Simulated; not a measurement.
`Cc1cc(-c2sc(C(F)(F)F)cc2C)sc1-c1cc(C)c(-c2cc(C)c(C(F)(F)F)s2)s1`. Total charge 0; singlet. Geometry PBE-D4/def2-SVP.

```xyz
48

C    -1.602   -0.630    3.771
C    -0.301   -0.640    3.021
C     0.956   -0.832    3.648
C     2.059   -0.786    2.791
C     3.453   -0.942    3.135
S     3.869   -1.203    4.819
C     5.559   -1.297    4.440
C     6.579   -1.511    5.513
F     6.643   -0.465    6.375
F     7.810   -1.673    4.976
F     6.304   -2.609    6.261
C     5.788   -1.135    3.087
C     4.601   -0.931    2.324
C     4.604   -0.735    0.835
S     1.514   -0.510    1.150
C    -0.168   -0.440    1.635
C    -1.181   -0.201    0.637
C    -2.555   -0.444    0.674
C    -3.250   -0.101   -0.518
C    -4.729   -0.294   -0.689
C    -2.391    0.418   -1.502
C    -2.659    0.869   -2.847
C    -1.734    1.331   -3.789
C    -2.299    1.707   -5.036
C    -1.515    2.234   -6.207
C    -3.680    1.527   -5.034
C    -4.621    1.787   -6.165
F    -5.907    1.572   -5.799
F    -4.530    3.065   -6.617
F    -4.366    0.987   -7.236
S    -4.273    0.905   -3.527
S    -0.742    0.493   -0.911
H    -1.427   -0.534    4.860
H    -2.251    0.210    3.450
H    -2.177   -1.567    3.610
H     1.060   -0.996    4.731
H     6.795   -1.165    2.650
H     4.180    0.250    0.546
H     4.000   -1.508    0.314
H     5.635   -0.788    0.436
H    -3.060   -0.900    1.534
H    -4.964   -0.965   -1.542
H    -5.251    0.667   -0.886
H    -5.175   -0.737    0.222
H    -0.656    1.391   -3.577
H    -1.726    1.649   -7.124
H    -0.428    2.194   -6.009
H    -1.790    3.285   -6.428
```

Single mean-field runs in def2-SVP are fitted with def2-universal-jkfit.

(1) Estimate the orbital energies around the gap (eV) with PBE-D4/def2-SVP, r2SCAN-D4/def2-SVP, PBE0-D4/def2-SVP.

Results:

(1) 
| orbital | PBE-D4/def2-SVP | r2SCAN-D4/def2-SVP | PBE0-D4/def2-SVP |
| --- | --- | --- | --- |
| HOMO−5 | -6.45 | -6.78 | -7.62 |
| HOMO−4 | -6.44 | -6.77 | -7.60 |
| HOMO−3 | -6.41 | -6.73 | -7.57 |
| HOMO−2 | -6.30 | -6.63 | -7.47 |
| HOMO−1 | -5.71 | -5.98 | -6.75 |
| HOMO | -4.80 | -5.00 | -5.64 |
| LUMO | -2.92 | -3.00 | -2.45 |
| LUMO+1 | -2.20 | -2.22 | -1.57 |
| LUMO+2 | -1.41 | -1.37 | -0.64 |
| LUMO+3 | -1.16 | -1.07 | -0.26 |
| LUMO+4 | -0.68 | -0.57 | 0.21 |
| LUMO+5 | -0.57 | -0.45 | 0.39 |

Wall times with 48 atoms in the input: PBE-D4/def2-SVP single point, 4 s; PBE0-D4/def2-SVP single point, 4.9 s; r2SCAN-D4/def2-SVP single point, 5.5 s. They ran on one NVIDIA H100 GPU, with 2 threads of AMD EPYC 7R13. Launch command: `dft run in.yaml --threads 2 --pin off --events-out ev --progress --plain --max-ram 22528MiB --backend cuda --devices 0, --max-vram 18GiB`. Each time covers all that its run computed. The hosts and some GPUs were shared, and the program was a development build.
